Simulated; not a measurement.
CH₃FMgS, singlet, at a GFN2-xTB geometry (such geometries of metal compounds can be far from the true shape).

Input for the program:
Input:
```yaml
crystal:
  periodic: [false, false, false]
  atoms:
    - {symbol: Mg, position_ang: [-0.78218391, 0.35606616, 1.02043558]}
    - {symbol: F, position_ang: [-1.77588298, 1.05101145, -0.20679357]}
    - {symbol: S, position_ang: [1.11540857, -0.70495400, 0.25502867]}
    - {symbol: C, position_ang: [0.84826380, -0.29567144, -1.49399673]}
    - {symbol: H, position_ang: [-0.12099571, -0.67022160, -1.82007576]}
    - {symbol: H, position_ang: [1.64440655, -0.79055431, -2.04361217]}
    - {symbol: H, position_ang: [0.90962318, 0.78217165, -1.63687540]}
basis:
  gaussian:
    orbitals: STO-3G
hamiltonian:
  xc: hf
```

**Question.** Predict the total energy from HF/STO-3G run with an electronic-structure code.

**Answer.** -727.5136 Eh

**Question.** Estimate the number of basis functions that HF/STO-3G returns for this input.

**Answer.** 31
